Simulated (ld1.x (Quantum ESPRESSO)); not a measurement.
# Configuration tests for Fr (TM)

```json
{
 "Element": "francium (Fr)",
 "Generator": "ld1.x (Quantum ESPRESSO) 7.5",
 "Type": "norm-conserving Troullier–Martins (Kleinman–Bylander form)",
 "Functional": "LDA (PZ)",
 "Relativity": "scalar-relativistic",
 "Frozen core": "[Xe] 4f14 5d10",
 "Valence charge": "9",
 "Reference configuration": "6s2 6p6 6d0 7s0 7p1",
 "Partial waves": "6s (bound): rc 1.90 bohr; 6p (bound): rc 3.70 bohr; 6d (bound, empty): rc 4.20 bohr",
 "Local potential": "all-electron potential smoothed inside 3.40 bohr (lloc = -1)",
 "Core correction": "none"
}
```

Occupied shells without a wave of their own: 7p. They enter only through the test configuration that unscreens the potential.

Energies are relative to the spin-unpolarised reference configuration 6s2 6p6 6d0 7s0 7p1; without spin polarisation the order of configurations can differ from experiment. Spin-polarised rows fill each open shell by Hund’s rule, majority spin first. Not all tests gave a result: 6 of 9 tests not solved or not reliable. Left out of the table: 6s2 6p6 6d0 7s1 7p0 (solver errors, printed error -373 eV); 6s2 6p6 6d0 7s0.5 7p0 (solver errors, printed error -526 meV); 6s2 6p6 6d0.5 7s0.5 7p0 (solver errors, printed error -474 eV); 6s2 6p5 6d0 7s1 7p0 (solver errors, printed error -313 eV); 6s1 6p6 6d0 7s1 7p0 (solver errors, printed error -454 eV); 6s2 6p6 6d0 7s1 7p0 (spin-polarised) (solver errors, printed error -1.9 eV).

| valence configuration | charge | ΔE all-electron (eV) | error AE − PS (meV) |
| --- | --- | --- | --- |
| 6s2 6p6 6d0 7s0 7p0 | +1 | 2.462 | -57 |
| 6s2 6p6 6d1 7s0 7p0 | 0 | 0.261 | -25 |
| 6s2 6p6 6d0 7s0 7p1 (spin-polarised) | 0 | -0.077 | +0.6 |

Levels in the configuration 6s2 6p6 6d0 7s0 7p0:

```json
{"level": "6s", "all-electron (eV)": "-34.048", "pseudo (eV)": "-34.130"}
{"level": "6p", "all-electron (eV)": "-17.611", "pseudo (eV)": "-17.688"}
```

Note: ghost state, extra bound levels that the all-electron valence spectrum of the same l lacks: s at -12.3 eV. A true bound ghost makes a file unfit for plane-wave use.

Cost: the run behind this took 5.1 s (wall time) on one thread (processor not recorded).
